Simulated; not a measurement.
Reactions of C2H5ISi, SMILES `[SiH3]C=CI`.

Gas-phase electronic energies from the program, PBE0-D4/def2-TZVP geometries. CCSD(T)/CBS is the MP2 limit (def2-TZVPP, def2-QZVPP) plus CCSD(T) − MP2 in def2-TZVPP, frozen cores. This one scheme is used for every species. Double bonds are as drawn, so ΔE can hold a change between cis and trans. Elements past krypton have def2 core potentials. For Ge, I, Sb, Sc outer-core shells are correlated without core-valence functions, which leaves a few kJ/mol of doubt a bond. Scalar relativity is left out up to krypton. One conformer a species, not always the lowest.

Task: Order these by ΔE at CCSD(T)/CBS, lowest first. (Estimate.)
A. `[SiH3]/C=C/I` + `F[CH2][ZnH]` → `F[CH]([SiH3])[ZnH]` + `C=CI`
B. `[SiH3]/C=C/I` + `NB(O)Cl` → `NB(Cl)O[SiH3]` + `C=CI`
C. `[SiH3]/C=C/I` + `[OH][Sc]([F])[Cl]` → `[F][Sc]([Cl])[O][SiH3]` + `C=CI`
D. `[SiH3]/C=C/I` + `C=CN[SiH2]Cl` → `C=CN([SiH3])[SiH2]Cl` + `C=CI`
E. `[SiH3]/C=C/I` + `[NH2][SbH][OH]` → `[OH][SbH][NH][SiH3]` + `C=CI`
F. `[SiH3]/C=C/I` + `[CH3][GeH]([Cl])[Cl]` → `[CH3][Ge]([SiH3])([Cl])[Cl]` + `C=CI`
G. `[SiH3]/C=C/I` + H–F → `F/C=C\I` + SiH₄

Result: C (-25.1 kcal/mol), B (-18.1 kcal/mol), E (-13.6 kcal/mol), D (-7.9 kcal/mol), F (-3.9 kcal/mol), A (+3.0 kcal/mol), G (+21.5 kcal/mol).

Largest T1 diagnostic: 0.016, for `[OH][Sc]([F])[Cl]`.

Wall times of runs on species here: PBE0-D4/def2-TZVP vibrational analysis (13 runs), 1.2 s to 2.2 min each. They ran on 2 to 4 threads of various AMD EPYC, Arm Neoverse and Intel Xeon processors (where recorded), plus one NVIDIA H100 GPU for 2 of the runs. Some shared hosts and GPUs; development build.
